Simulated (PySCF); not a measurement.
PySCF job for Ge(OH)(SH) (GeH2OS), SMILES [OH][Ge][SH] (connectivity only; charge and spin as stated), neutral, multiplicity 1, B3LYP/def2-TZVPD. Coordinates come from a B3LYP-D3(BJ)/def2-TZVP optimisation. Other conformers were not sampled.

```python
import numpy as np
from pyscf import gto, scf, dft, lo
from pyscf.data import radii
from pyscf.prop.polarizability import rks as pol

mol = gto.M(
    atom='''
    Ge    0.46561210    0.51936089   -0.00000000
    O    -1.12417930    1.35479181    0.00000000
    H    -1.91998523    0.81027517   -0.00000000
    S    -0.30683282   -1.63099084   -0.00000000
    H     0.92315761   -2.17230478    0.00000000
    ''',
    basis='def2-TZVPD',
    charge=0,
    spin=0,
    symmetry=True,
    max_memory=1600,
    verbose=4,
)
mf = dft.RKS(mol, xc='b3lyp').density_fit(auxbasis='def2-universal-jkfit')
mf.grids.level = 3
mf.conv_tol = 1e-10
mf.max_cycle = 100
mf.kernel()
mf.analyze()

# [left out here: the lines that compute and print the populations, bond orders and multipoles]
```

Output:

```
[...]
MO #54 (A" #15), energy= 0.243903341189409 occ= 0
MO #55 (A' #40), energy= 0.265324388067058 occ= 0
MO #56 (A" #16), energy= 0.292061193073266 occ= 0
MO #57 (A' #41), energy= 0.307453394550047 occ= 0
MO #58 (A' #42), energy= 0.323659983158012 occ= 0
MO #59 (A" #17), energy= 0.335527634873564 occ= 0
MO #60 (A' #43), energy= 0.345581667255924 occ= 0
MO #61 (A" #18), energy= 0.348289859482302 occ= 0
MO #62 (A' #44), energy= 0.356745909825628 occ= 0
MO #63 (A' #45), energy= 0.386719005323243 occ= 0
MO #64 (A' #46), energy= 0.391473915713843 occ= 0
MO #65 (A" #19), energy= 0.391830689001527 occ= 0
MO #66 (A' #47), energy= 0.420158677027935 occ= 0
MO #67 (A' #48), energy= 0.444617520498862 occ= 0
MO #68 (A" #20), energy= 0.444987793285776 occ= 0
MO #69 (A" #21), energy= 0.479173172773073 occ= 0
MO #70 (A' #49), energy= 0.483309109974625 occ= 0
MO #71 (A" #22), energy= 0.493561136418293 occ= 0
MO #72 (A' #50), energy= 0.507593097474118 occ= 0
MO #73 (A' #51), energy= 0.527003059135005 occ= 0
MO #74 (A' #52), energy= 0.547399783738391 occ= 0
MO #75 (A" #23), energy= 0.553380800780625 occ= 0
MO #76 (A' #53), energy= 0.553680951399022 occ= 0
MO #77 (A' #54), energy= 0.588163255277037 occ= 0
MO #78 (A" #24), energy= 0.590262997953092 occ= 0
MO #79 (A' #55), energy= 0.598877847936939 occ= 0
MO #80 (A' #56), energy= 0.688957941346574 occ= 0
MO #81 (A" #25), energy= 0.714310269342606 occ= 0
MO #82 (A' #57), energy= 0.714352985686888 occ= 0
MO #83 (A' #58), energy= 0.750681453062682 occ= 0
MO #84 (A' #59), energy= 0.764447438503425 occ= 0
MO #85 (A' #60), energy= 0.824154704551106 occ= 0
MO #86 (A' #61), energy= 0.925824271590905 occ= 0
MO #87 (A' #62), energy= 0.982148723230665 occ= 0
MO #88 (A" #26), energy= 0.9933090220708 occ= 0
MO #89 (A" #27), energy= 1.00516421370901 occ= 0
MO #90 (A' #63), energy= 1.04731059624692 occ= 0
MO #91 (A' #64), energy= 1.07266394208193 occ= 0
MO #92 (A' #65), energy= 1.07915413625965 occ= 0
MO #93 (A" #28), energy= 1.09685474295294 occ= 0
MO #94 (A' #66), energy= 1.12873853838002 occ= 0
MO #95 (A" #29), energy= 1.1666855568284 occ= 0
MO #96 (A' #67), energy= 1.19913935902299 occ= 0
MO #97 (A' #68), energy= 1.23758780610137 occ= 0
MO #98 (A" #30), energy= 1.23825431757909 occ= 0
MO #99 (A' #69), energy= 1.38897649910277 occ= 0
MO #100 (A' #70), energy= 1.43062005347015 occ= 0
MO #101 (A" #31), energy= 1.43126465504653 occ= 0
MO #102 (A' #71), energy= 1.48206686090487 occ= 0
MO #103 (A' #72), energy= 1.57479254716809 occ= 0
MO #104 (A" #32), energy= 1.57634902356202 occ= 0
MO #105 (A" #33), energy= 1.6018878984146 occ= 0
MO #106 (A' #73), energy= 1.62162225320855 occ= 0
MO #107 (A" #34), energy= 1.62504590676505 occ= 0
MO #108 (A' #74), energy= 1.66292296439119 occ= 0
MO #109 (A" #35), energy= 1.69523875967225 occ= 0
MO #110 (A' #75), energy= 1.70134312643939 occ= 0
MO #111 (A' #76), energy= 1.81136350610413 occ= 0
MO #112 (A' #77), energy= 1.83245777467591 occ= 0
MO #113 (A" #36), energy= 1.89272745557098 occ= 0
MO #114 (A" #37), energy= 1.90300530727724 occ= 0
MO #115 (A' #78), energy= 1.93821459109272 occ= 0
MO #116 (A' #79), energy= 1.96873768205299 occ= 0
MO #117 (A" #38), energy= 2.00175094054855 occ= 0
MO #118 (A' #80), energy= 2.04868669558262 occ= 0
MO #119 (A' #81), energy= 2.12126949047065 occ= 0
MO #120 (A" #39), energy= 2.14126575630527 occ= 0
MO #121 (A" #40), energy= 2.20227347108146 occ= 0
MO #122 (A' #82), energy= 2.24595629363581 occ= 0
MO #123 (A' #83), energy= 2.35224592830673 occ= 0
MO #124 (A' #84), energy= 2.37661058344696 occ= 0
MO #125 (A' #85), energy= 2.53971211056534 occ= 0
MO #126 (A" #41), energy= 2.68563248722646 occ= 0
MO #127 (A' #86), energy= 2.69360884558434 occ= 0
MO #128 (A' #87), energy= 2.72415807881549 occ= 0
MO #129 (A" #42), energy= 2.76696267478903 occ= 0
MO #130 (A' #88), energy= 2.79126268245925 occ= 0
MO #131 (A" #43), energy= 2.83135754901741 occ= 0
MO #132 (A' #89), energy= 2.85657514979108 occ= 0
MO #133 (A' #90), energy= 2.91368250532974 occ= 0
MO #134 (A' #91), energy= 2.99429950551298 occ= 0
MO #135 (A' #92), energy= 3.05836320553536 occ= 0
MO #136 (A' #93), energy= 3.39785557651419 occ= 0
MO #137 (A" #44), energy= 3.78004989412988 occ= 0
MO #138 (A' #94), energy= 3.86801154564213 occ= 0
MO #139 (A' #95), energy= 4.21659395712186 occ= 0
MO #140 (A' #96), energy= 4.64569408507106 occ= 0
MO #141 (A" #45), energy= 5.12138304932356 occ= 0
MO #142 (A' #97), energy= 5.13667192412545 occ= 0
MO #143 (A' #98), energy= 5.17248709510484 occ= 0
MO #144 (A" #46), energy= 5.27729985410726 occ= 0
MO #145 (A" #47), energy= 5.41266568951531 occ= 0
MO #146 (A' #99), energy= 5.4491308664469 occ= 0
MO #147 (A' #100), energy= 5.75199800435817 occ= 0
MO #148 (A' #101), energy= 6.21780326846859 occ= 0
MO #149 (A" #48), energy= 6.42378300648779 occ= 0
MO #150 (A' #102), energy= 6.51149961212138 occ= 0
MO #151 (A" #49), energy= 6.52940137256262 occ= 0
MO #152 (A' #103), energy= 6.95686580128578 occ= 0
MO #153 (A' #104), energy= 7.04499784794201 occ= 0
MO #154 (A" #50), energy= 8.90045922774913 occ= 0
MO #155 (A' #105), energy= 9.02551768414857 occ= 0
MO #156 (A' #106), energy= 9.1896768691185 occ= 0
MO #157 (A' #107), energy= 19.1741641791848 occ= 0
MO #158 (A' #108), energy= 43.6957054537215 occ= 0
 ** Mulliken pop on meta-lowdin orthogonal AOs  **
 ** Mulliken pop  **
pop of  0 Ge 1s           1.99998
pop of  0 Ge 2s           1.99969
pop of  0 Ge 3s           1.99893
pop of  0 Ge 4s           1.76656
pop of  0 Ge 5s           0.00789
pop of  0 Ge 6s           0.00100
pop of  0 Ge 7s           0.00054
pop of  0 Ge 2px          1.99995
pop of  0 Ge 2py          1.99995
pop of  0 Ge 2pz          1.99995
pop of  0 Ge 3px          1.99979
pop of  0 Ge 3py          1.99977
pop of  0 Ge 3pz          1.99977
pop of  0 Ge 4px          0.72597
pop of  0 Ge 4py          0.55291
pop of  0 Ge 4pz          0.34424
pop of  0 Ge 5px          0.00403
pop of  0 Ge 5py          0.00783
pop of  0 Ge 5pz          0.00099
pop of  0 Ge 6px          0.00019
pop of  0 Ge 6py          0.00015
pop of  0 Ge 6pz          0.00008
pop of  0 Ge 3dxy         1.99930
pop of  0 Ge 3dyz         1.99960
pop of  0 Ge 3dz^2        1.99946
pop of  0 Ge 3dxz         1.99963
pop of  0 Ge 3dx2-y2      1.99947
pop of  0 Ge 4dxy         0.00312
pop of  0 Ge 4dyz         0.00398
pop of  0 Ge 4dz^2        0.00378
pop of  0 Ge 4dxz         0.00361
pop of  0 Ge 4dx2-y2      0.00455
pop of  0 Ge 5dxy         0.00134
pop of  0 Ge 5dyz         0.00311
pop of  0 Ge 5dz^2        0.00253
pop of  0 Ge 5dxz         0.00252
pop of  0 Ge 5dx2-y2      0.00249
pop of  0 Ge 6dxy         0.00058
pop of  0 Ge 6dyz         0.00018
pop of  0 Ge 6dz^2        0.00021
pop of  0 Ge 6dxz         0.00009
pop of  0 Ge 6dx2-y2      0.00036
pop of  0 Ge 7dxy         0.00041
pop of  0 Ge 7dyz         0.00005
pop of  0 Ge 7dz^2        0.00013
pop of  0 Ge 7dxz         0.00010
pop of  0 Ge 7dx2-y2      0.00044
pop of  0 Ge 4f-3         0.00051
pop of  0 Ge 4f-2         0.00032
pop of  0 Ge 4f-1         0.00024
pop of  0 Ge 4f+0         0.00056
pop of  0 Ge 4f+1         0.00034
pop of  0 Ge 4f+2         0.00052
pop of  0 Ge 4f+3         0.00073
pop of  1 O 1s            1.99995
pop of  1 O 2s            1.67115
pop of  1 O 3s            0.00282
pop of  1 O 4s            0.00169
pop of  1 O 5s            0.00130
pop of  1 O 6s            0.00036
pop of  1 O 2px           1.42742
pop of  1 O 2py           1.74415
pop of  1 O 2pz           1.81686
pop of  1 O 3px           0.00333
pop of  1 O 3py           0.00409
pop of  1 O 3pz           0.00406
pop of  1 O 4px           0.00078
pop of  1 O 4py           0.00082
pop of  1 O 4pz           0.00050
pop of  1 O 5px           0.00019
pop of  1 O 5py           0.00082
pop of  1 O 5pz           0.00112
pop of  1 O 3dxy          0.00394
pop of  1 O 3dyz          0.00225
pop of  1 O 3dz^2         0.00235
pop of  1 O 3dxz          0.00005
pop of  1 O 3dx2-y2       0.00159
pop of  1 O 4dxy          0.00026
pop of  1 O 4dyz          0.00053
pop of  1 O 4dz^2         0.00062
pop of  1 O 4dxz          0.00003
pop of  1 O 4dx2-y2       0.00043
pop of  1 O 5dxy          0.00023
pop of  1 O 5dyz          0.00015
pop of  1 O 5dz^2         0.00029
pop of  1 O 5dxz          0.00012
pop of  1 O 5dx2-y2       0.00030
pop of  1 O 4f-3          0.00040
pop of  1 O 4f-2          0.00000
pop of  1 O 4f-1          0.00012
pop of  1 O 4f+0          0.00010
pop of  1 O 4f+1          0.00021
pop of  1 O 4f+2          0.00004
pop of  1 O 4f+3          0.00005
pop of  2 H 1s            0.64595
pop of  2 H 2s            0.00680
pop of  2 H 3s            0.00572
pop of  2 H 2px           0.00118
pop of  2 H 2py           0.00237
pop of  2 H 2pz           0.00290
pop of  2 H 3px           0.00047
pop of  2 H 3py           0.00098
pop of  2 H 3pz           0.00014
pop of  3 S 1s            1.99999
pop of  3 S 2s            1.99967
pop of  3 S 3s            1.74735
pop of  3 S 4s            0.00476
pop of  3 S 5s            0.00117
pop of  3 S 6s            0.00040
pop of  3 S 2px           1.99986
pop of  3 S 2py           1.99986
pop of  3 S 2pz           1.99990
pop of  3 S 3px           1.34283
pop of  3 S 3py           1.35679
pop of  3 S 3pz           1.80195
pop of  3 S 4px           0.00346
pop of  3 S 4py           0.00443
pop of  3 S 4pz           0.00134
pop of  3 S 5px           0.00053
pop of  3 S 5py           0.00038
pop of  3 S 5pz           0.00009
pop of  3 S 6px           0.00027
pop of  3 S 6py           0.00030
pop of  3 S 6pz           0.00035
pop of  3 S 7px           0.00005
pop of  3 S 7py           0.00017
pop of  3 S 7pz           0.00001
pop of  3 S 3dxy          0.00717
pop of  3 S 3dyz          0.00176
pop of  3 S 3dz^2         0.00616
pop of  3 S 3dxz          0.00293
pop of  3 S 3dx2-y2       0.00793
pop of  3 S 4dxy          0.00115
pop of  3 S 4dyz          0.00004
pop of  3 S 4dz^2         0.00038
pop of  3 S 4dxz          0.00037
pop of  3 S 4dx2-y2       0.00023
pop of  3 S 5dxy          0.00024
pop of  3 S 5dyz          0.00014
pop of  3 S 5dz^2         0.00020
pop of  3 S 5dxz          0.00013
pop of  3 S 5dx2-y2       0.00007
pop of  3 S 4f-3          0.00039
pop of  3 S 4f-2          0.00001
pop of  3 S 4f-1          0.00022
pop of  3 S 4f+0          0.00035
pop of  3 S 4f+1          0.00046
pop of  3 S 4f+2          0.00001
pop of  3 S 4f+3          0.00005
pop of  4 H 1s            0.87981
pop of  4 H 2s            0.00799
pop of  4 H 3s            0.00142
pop of  4 H 2px           0.00232
pop of  4 H 2py           0.00156
pop of  4 H 2pz           0.00213
pop of  4 H 3px           0.00134
pop of  4 H 3py           0.00042
pop of  4 H 3pz           0.00032
 [note: PySCF takes these on meta-Lowdin orbitals]
 ** Mulliken atomic charges  **
charge of    0Ge =      0.55553
charge of    1O =     -0.69544
charge of    2H =      0.33349
charge of    3S =     -0.29628
charge of    4H =      0.10270
Dipole moment(X, Y, Z, Debye):  0.81633, -0.46894,  0.00000
Mulliken charges [ 0.5004 -0.5099  0.2993 -0.4505  0.1607] spin [0. 0. 0. 0. 0.]
lowdin charges [ 0.6018 -0.5073 -0.0103  0.1694 -0.2536] spin [0. 0. 0. 0. 0.]
meta_lowdin charges [ 0.5555 -0.6954  0.3335 -0.2963  0.1027] spin [0. 0. 0. 0. 0.]
IAO charges [ 0.5859 -0.7368  0.355  -0.3047  0.1005] spin [0. 0. 0. 0. 0.]
bond order Ge1-O2: Mayer 0.915, Wiberg (Lowdin) 1.882
bond order Ge1-H3: Mayer 0.034, Wiberg (Lowdin) 0.176
bond order O2-H3: Mayer 0.898, Wiberg (Lowdin) 1.305
bond order Ge1-S4: Mayer 1.111, Wiberg (Lowdin) 1.773
bond order O2-S4: Mayer 0.025, Wiberg (Lowdin) 0.381
bond order Ge1-H5: Mayer 0.000, Wiberg (Lowdin) 0.214
bond order S4-H5: Mayer 0.998, Wiberg (Lowdin) 1.494
dipole / D [ 0.8163 -0.4689  0.    ] traceless quadrupole (Buckingham) / D A [[ 5.09   -1.3573  0.    ]
 [-1.3573 -5.4805  0.    ]
 [ 0.      0.      0.3905]]
ESP charges [ 0.2776 -0.5525  0.4178 -0.3053  0.1624]
Isotropic polarizability 62.1848006362
Polarizability anisotropy 29.1088672423
```

The run converged.

Cost: about 30 core-seconds (a rough figure).
